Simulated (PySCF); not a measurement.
C2H5AlCl2O (SMILES CC[O][Al]([Cl])[Cl]), singlet, at a GFN2-xTB geometry (such geometries of metal compounds can be far from the true shape); B3LYP/6-31G, IEF-PCM(dimethylsulfoxide) run with PySCF.

The PySCF input:
```python
from pyscf import gto, scf, dft, solvent

mol = gto.Mole()
mol.atom = '''
    Al   -0.10842069    0.51968446    0.07193924
    Cl   -0.27294632    0.84240032   -1.92767796
    Cl   -0.40467075    1.97898872    1.44608625
    O     0.28059035   -0.96720807    0.66177565
    C     0.60307079   -2.32057531    0.81514834
    C     0.62323779   -3.04218345   -0.52455318
    H     1.58669524   -2.38815120    1.29423753
    H    -0.14024324   -2.77818103    1.47844395
    H     1.35992818   -2.58195851   -1.17918420
    H     0.87355558   -4.09000592   -0.38217241
    H    -0.35355101   -2.96699772   -0.99725219
'''
mol.basis = '6-31g'
mol.verbose = 4
mol.build()

mf = dft.RKS(mol)
mf.xc = 'b3lyp'
mf = mf.PCM()
mf.with_solvent.method = 'IEF-PCM'
mf.with_solvent.eps = 46.826
mf.kernel()
mf.analyze()
```

Q: Write the output that PySCF gives for this input, abridged.

A: 
```
PySCF version 2.14.0

[INPUT] verbose = 4
[INPUT] num. atoms = 11
[INPUT] num. electrons = 72
[INPUT] charge = 0
[INPUT] spin (= nelec alpha-beta = 2S) = 0
[INPUT] symmetry False subgroup None
[INPUT] Mole.unit = angstrom
[INPUT] Symbol           X                Y                Z      unit          X                Y                Z       unit  Magmom
[...]
nuclear repulsion = 410.791590835551
number of shells = 46
number of NR pGTOs = 224
number of NR cGTOs = 76
basis = 6-31g
ecp = {}

******** <class 'pyscf.solvent._attach_solvent.PCMRKS'> ********
method = PCMRKS
initial guess = minao
damping factor = 0
level_shift factor = 0
DIIS = <class 'pyscf.scf.diis.CDIIS'>
diis_start_cycle = 1
diis_space = 8
diis_damp = 0
SCF conv_tol = 1e-09
SCF conv_tol_grad = None
SCF max_cycles = 50
direct_scf = True
direct_scf_tol = 1e-13
XC library pyscf.dft.libxc version 7.1.2
    S. Lehtola, C. Steigemann, M. J. T. Oliveira, and M. A. L. Marques,  SoftwareX 7, 1–5 (2018)
XC functionals = b3lyp
    P. J. Stephens, F. J. Devlin, C. F. Chabalowski, and M. J. Frisch,  J. Phys. Chem. 98, 11623 (1994)
radial grids:
    Treutler-Ahlrichs [JCP 102, 346 (1995); DOI:10.1063/1.469408] (M4) radial grids

becke partition: Becke, JCP 88, 2547 (1988); DOI:10.1063/1.454033
pruning grids: <function nwchem_prune>
grids dens level: 3
symmetrized grids: False
atomic radii adjust function: <function treutler_atomic_radii_adjust>
small_rho_cutoff = 0
******** <class 'pyscf.solvent.pcm.PCM'> (In testing) ********

WARN: PCM is an experimental feature. It is still in testing.
Features and APIs may be changed in the future.

lebedev_order = 29 (302 grids per sphere)
eps = 46.826
frozen = False
Set gradient conv threshold to 3.16228e-05
Initial guess from minao.
tot grids = 148304
PCM E_diel = -0.000618824794931678
Solvent Energy = -0.000618824794931678
init E= -1317.93121390353
[...]
PCM E_diel = -0.021676338909435
Solvent Energy = -0.021676338909435
cycle= 1 E= -1317.19725284816  delta_E= 0.734  |g|= 0.828  |ddm|= 3.09
[...]
PCM E_diel = -0.0177160348513467
Solvent Energy = -0.0177160348513467
cycle= 2 E= -1316.82934675327  delta_E= 0.368  |g|= 1.57  |ddm|= 2.26
[...]
PCM E_diel = -0.0106789889621836
Solvent Energy = -0.0106789889621836
cycle= 3 E= -1317.34095874573  delta_E= -0.512  |g|= 0.21  |ddm|= 1.59
[...]
PCM E_diel = -0.0127614405817833
Solvent Energy = -0.0127614405817833
cycle= 4 E= -1317.35215498529  delta_E= -0.0112  |g|= 0.0407  |ddm|= 0.298
[...]
PCM E_diel = -0.0124198019219466
Solvent Energy = -0.0124198019219466
cycle= 5 E= -1317.35260629614  delta_E= -0.000451  |g|= 0.00757  |ddm|= 0.0502
[...]
PCM E_diel = -0.0123371302836845
Solvent Energy = -0.0123371302836845
cycle= 6 E= -1317.35262157967  delta_E= -1.53e-05  |g|= 0.00197  |ddm|= 0.00984
[...]
PCM E_diel = -0.0123428641211033
Solvent Energy = -0.0123428641211033
cycle= 7 E= -1317.35262258325  delta_E= -1e-06  |g|= 0.000126  |ddm|= 0.00235
[...]
PCM E_diel = -0.0123458112331893
Solvent Energy = -0.0123458112331893
cycle= 8 E= -1317.35262258949  delta_E= -6.24e-09  |g|= 4.02e-05  |ddm|= 0.000343
[...]
PCM E_diel = -0.0123453941162087
Solvent Energy = -0.0123453941162087
cycle= 9 E= -1317.35262258985  delta_E= -3.66e-10  |g|= 1.9e-05  |ddm|= 6.82e-05
[...]
PCM E_diel = -0.0123454265612519
Solvent Energy = -0.0123454265612519
Extra cycle  E= -1317.35262258982  delta_E= 2.93e-11  |g|= 2.39e-05  |ddm|= 3.4e-05
converged SCF energy = -1317.35262258982
**** SCF Summaries ****
Total Energy =                       -1317.352622589822886
Nuclear Repulsion Energy =             410.791590835550608
One-electron Energy =                -2634.904211892924195
Two-electron Energy =                  906.772343894112169
Two-electron Coulomb Energy =         1003.528146799593515
DFT Exchange-Correlation Energy =      -96.755802905481303
HOMO-LUMO gap [eV] =                     6.870375194778341
**** MO energy ****
[...]
 ** Mulliken pop on meta-lowdin orthogonal AOs  **
 ** Mulliken pop  **
 ** Mulliken atomic charges  **
charge of    0Al =      0.93683
charge of    1Cl =     -0.31051
charge of    2Cl =     -0.30698
charge of    3O =     -0.59497
charge of    4C =      0.03440
charge of    5C =     -0.32387
charge of    6H =      0.11267
charge of    7H =      0.11253
charge of    8H =      0.11194
charge of    9H =      0.11606
charge of   10H =      0.11189
Dipole moment(X, Y, Z, Debye):  0.73403, -3.10686,  0.23218
```
